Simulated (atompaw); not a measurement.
**Pseudopotential generation for strontium: PAW (atompaw), PBE, scalar-relativistic.**

* Element: Sr (Z = 38)
* Generator: atompaw 4.2.0.5
* Type: PAW
* Functional: PBE
* Relativity: scalar-relativistic
* Frozen core: [Kr]
* Valence charge: 2
* Reference configuration: 4d0 5s1 5p0 (charge +1)
* Partial waves: 5s (bound): rc 3.00 bohr; 5s channel at 1.8 Ry: rc 3.00 bohr; 5p (bound, empty): rc 3.00 bohr; 5p channel at 0.4 Ry: rc 3.00 bohr; 4d (bound, empty): rc 3.00 bohr; 4d channel at 1.65 Ry: rc 3.00 bohr
* Local potential: vpsmatchnc scheme with l = 3 at 0 Ry, radius 2.45 bohr
* Core correction: smooth core density matched at 1.95 bohr
* Augmentation charge: gaussian compensation charge, radius 2.45 bohr; PAW radius 3.00 bohr; waves and projectors: custom polynom gramschmidtortho

All-electron outer shells of the reference configuration (PBE, scalar-relativistic, ld1.x):

```csv
shell,level (eV),outermost node (bohr),outermost maximum (bohr)
4p,-29.11,0.61,1.33
5s,-8.35,1.64,3.45
4d,-6.79,0.65,1.99
5p,-5.42,1.92,4.26
```

Results:

| Item | Value |
| --- | --- |
| Cutoffs needed | 6 Ry and 6 Ry (the cutoffs (Ry, on a coarse ladder) from which the occupation-weighted sum of valence levels, in a spherical-Bessel basis at the reference potential, stays within 10 and 1 mRy of its value at 400 Ry) |
| Ghost test | ghost states, extra bound levels that the all-electron valence spectrum of the same l lacks: s at -89.1 eV, p at -29.9 eV; a true bound ghost makes a file unfit for plane-wave use (spherical-Bessel basis up to 400 Ry, 20 bohr box) |
| Lowest eigenvalue of the overlap operator | 0.15 (s channel) |
| Overlap eigenvalues printed by atompaw (projector basis) | 0.000381, 0.325, 6.99, 91, 999, 1.45e+05 |
| Share of each valence orbital outside the PAW sphere | 5s 75 %, 5p 90 %, 4d 37 % |

Generation and tests took about 11 s on one core of a shared server CPU.
